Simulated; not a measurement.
The nickel ion Ni4+, 24 electrons, occupied as [Ar] 3d6. Calculated with a radial shooting solver on a logarithmic mesh with Libxc functionals: Dirac Kohn-Sham, PBE, spin-unpolarised, spherical densities, finite nucleus; open shells fill j = l - 1/2 first; Fermi nuclear charge, rms radius 3.7757 fm.

Spin-orbit splittings of the eigenvalues, e(l+1/2) - e(l-1/2), with zeta = 2 splitting/(2l+1) and mean radii in bohr:

| shell | occ. | splitting (eV) | zeta (eV) | <r> j=l-1/2 | <r> j=l+1/2 |
|---|---|---|---|---|---|
| 2p | 6 | 17.48 | 11.65 | 0.2131 | 0.2163 |
| 3p | 6 | 2.317 | 1.545 | 0.7514 | 0.7602 |
| 3d | 6 | 0.2980 | 0.1192 | 0.8385 | 0.8419 |
| 4p | 0 | 0.3087 | 0.2058 | 2.180 | 2.196 |

The calculation behind this took 0.09 s on one thread (processor not recorded).
